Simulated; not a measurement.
Reaction (redistribution): `FBSCF` + `C=C(N)[SiH3]` → `C=C(N)BF` + `FCS[SiH3]`

Gas-phase electronic energies from the program, PBE0-D4/def2-TZVP geometries. CCSD(T)/CBS adds triple-zeta CCSD(T) − MP2 to the extrapolated MP2 energy (def2 sets, frozen cores). Functionals use def2-TZVPP. B3LYP here is the variant with VWN-RPA as its local correlation; programs differ in this. HSE06 is defined as in plane-wave codes. Each species was taken in one conformer, which may not be the lowest.

| level | ΔE (kJ/mol) | difference from CCSD(T)/CBS |
| --- | --- | --- |
| B97M-V | -9.8 | 0.9 |
| PBE0-D4 | -10.2 | 0.5 |
| r2SCAN0-D4 | -10.8 | -0.1 |
| HSE06-D4 | -10.3 | 0.4 |
| CAM-B3LYP-D4 | -9.7 | 1.0 |
| revPBE | -9.0 | 1.7 |
| B3LYP | -11.1 | -0.4 |
| HSE06 | -10.7 | 0.0 |
| SCS-MP2/def2-TZVPP | -9.1 | 1.6 |
| CCSD/def2-TZVPP | -9.1 | 1.6 |
| CCSD(T)/CBS | -10.7 | 0 |

Largest T1 diagnostic among the species: 0.013.

From BLYP to BHLYP (50 % exact exchange), in def2-TZVPP and without D4, ΔE moves by −3.4 kJ/mol. In def2-TZVPP, CCSD(T) changes the Hartree–Fock value by +7.5 kJ/mol (the triples alone add +1.2 kJ/mol) and MP2 changes it by +6.9 kJ/mol.

CCSD(T)/CBS has its own doubt, a few kJ/mol and more with outer-core shells, so smaller differences from it don't rank the levels.

Wall-clock times of runs on species here (8 to 11 atoms): PBE0-D4/def2-TZVPP single point (4 runs), 2.9 to 3.9 s each; PBE0-D4/def2-TZVP vibrational analysis (4 runs), 2.3 to 2.5 min each. They ran on 2 threads of various AMD EPYC and Arm Neoverse processors. The hosts were shared, so the times are rough. The program was a development build.
